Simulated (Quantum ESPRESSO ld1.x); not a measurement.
The numbers below are computed, except where a source is named.
Isoelectronic series with 43 electrons, each ion in its NIST ground configuration. Code: ld1.x of Quantum ESPRESSO 7.5. Model: Dirac Kohn-Sham, PW91, spin-unpolarised, spherical densities, point nucleus; open shells fill j = l - 1/2 first. Total energies (hartree) and mean radii <r> (bohr) (* marks an orbital that is empty in some or all of the ions):

| ion | configuration | E (hartree) | 5s1/2* | 4f7/2* | 4f5/2* | 4d5/2 | 4d3/2 |
|---|---|---|---|---|---|---|---|
| Er25+ | [Kr] 4d7 | -12822.65 | 0.8719 | 0.4932 | 0.4905 | 0.5080 | 0.5013 |
| Yb27+ | [Kr] 4d7 | -13735.16 | 0.8267 | 0.4648 | 0.4621 | 0.4833 | 0.4766 |
| Hf29+ | [Kr] 4d7 | -14684.56 | 0.7858 | 0.4399 | 0.4371 | 0.4609 | 0.4542 |
| W31+ | [Kr] 4d7 | -15671.64 | 0.7486 | 0.4176 | 0.4148 | 0.4405 | 0.4338 |
| Os33+ | [Kr] 4d7 | -16697.25 | 0.7146 | 0.3977 | 0.3949 | 0.4220 | 0.4152 |
| Pt35+ | [Kr] 4d7 | -17762.31 | 0.6834 | 0.3797 | 0.3768 | 0.4049 | 0.3981 |
| Hg37+ | [Kr] 4d7 | -18867.83 | 0.6546 | 0.3634 | 0.3605 | 0.3892 | 0.3823 |
| Pb39+ | [Kr] 4d7 | -20014.90 | 0.6279 | 0.3485 | 0.3455 | 0.3747 | 0.3677 |
| Po41+ | [Kr] 4d7 | -21204.71 | 0.6031 | 0.3348 | 0.3318 | 0.3612 | 0.3542 |
| Rn43+ | [Kr] 4d7 | -22438.57 | 0.5799 | 0.3223 | 0.3192 | 0.3487 | 0.3416 |
| Ra45+ | [Kr] 4d7 | -23717.91 | 0.5582 | 0.3106 | 0.3075 | 0.3370 | 0.3298 |

Time and hardware: 11 timed runs behind this took 1.1 to 2 s of wall time each (median 1.6 s), on one thread (processor not recorded).
